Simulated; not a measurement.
Exchange energies: the exact (Fock) value of the Kohn-Sham orbitals and density-functional approximations, as 100 (|E| - |E exact|)/|E exact|, negative where the magnitude is too small. Species: La3+ [Xe]; Ar [Ar]; H 1s1; Cm+ [Rn] 5f7 7s2. All-electron calculation, non-relativistic Kohn-Sham, exchange-only PBE, spin-polarised, spherical densities, point nucleus. Program: a radial shooting solver on a logarithmic mesh with Libxc functionals. Every spin shell is full or empty, so the densities are truly spherical. Functionals are evaluated on that one density, not self-consistently.

| functional | La3+ | Ar | H | Cm+ |
|---|---|---|---|---|
| exact (hartree) | -193.684 | -30.1159 | -0.305509 | -462.135 |
| LDA | -4.63 | -7.60 | -13.98 | -3.50 |
| B88 | +0.02 | -0.01 | -0.37 | +0.06 |
| PBEsol | -2.18 | -3.36 | -5.91 | -1.67 |
| RPBE | -0.25 | -0.03 | +0.18 | -0.23 |
| OPTX | +1.35 | +0.09 | -0.17 | +2.10 |
| G96 | +0.36 | +0.09 | 0.00 | +0.47 |
| EV93 | -0.39 | +0.98 | +4.45 | -0.55 |
| APBE | +0.28 | +0.57 | +0.04 | +0.21 |
| TPSS | -0.34 | +0.19 | +0.29 | -0.47 |
| r2SCAN | -0.14 | +0.04 | +0.28 | -0.23 |
| MS2 | -0.62 | +0.04 | +0.38 | -0.67 |
| Tao-Mo | -0.83 | -0.19 | +0.39 | -0.83 |
| TASK | -2.18 | -2.93 | +0.28 | -1.71 |

Run times: 4 timed runs behind this took 0.09 to 0.48 s of wall time each, on one thread (processor not recorded).
